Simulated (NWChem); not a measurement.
```tsv
	SMILES	formula	geometry optimised at
A	[SH][Be][F]	BeHSF	B3LYP/6-31G* (spherical d)
B	[NH]=[Ti]([OH])[F]	TiNH2OF	PBE-D3(BJ)/def2-SVP
C	C[S][Be][Br]	CH3BeBrS	B3LYP/6-31G* (spherical d)
D	[GeH2]([NH2])[OH]	GeNH5O	PBE0/def2-SVP
```

### Question
Rank by dipole moment, lowest first, as NWChem gives it at LC-BLYP (range parameter 0.33 per bohr)/6-31G*. Flexible species stand in one conformer each, which need not be the lowest.

### Answer
D (0.68 D), A (1.04 D), C (1.90 D), B (2.31 D)
